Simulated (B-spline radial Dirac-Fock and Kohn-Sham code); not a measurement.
**Radiative decay of the M5 hole in Fm²⁺**

System: Fm²⁺ in the configuration [Rn] 5f12, inside a Watson sphere of charge -2 and radius 2.2 Å (a model of the Madelung potential; inside it an electron's potential energy is raised by 13.1 eV).

Method: independent-particle rates on relativistic LDA orbitals of the hole state (multipoles up to L = 3, Coulomb Auger matrix elements, transition energies from Dirac-Fock). Computed with a B-spline atomic structure program.

```tsv
line	multipole	energy (eV)	rate (s⁻¹)	share (%)
Mζ1 (M5-N3)	E1	3110.0	1.11e+13	2.49
Mα2 (M5-N6)	E1	–	1.91e+13	4.30
Mα1 (M5-N7)	E1	–	3.74e+14	84.3
M5-O3	E1	4216.0	2.73e+12	0.615
M5-P3	E1	4472.7	4.03e+11	0.0909
M5-O6	E1	4489.1	1.78e+12	0.401
M5-O7	E1	4491.3	3.44e+13	7.75
```

The listed lines hold 100.0 % of the radiative rate. A dash stands for an energy that rests on an unreliable hole state. The radiative width is 0.292 eV in the length form and 0.293 eV in the velocity form; the two differ because the transition energies are not eigenvalue differences of the potential that gave the orbitals.
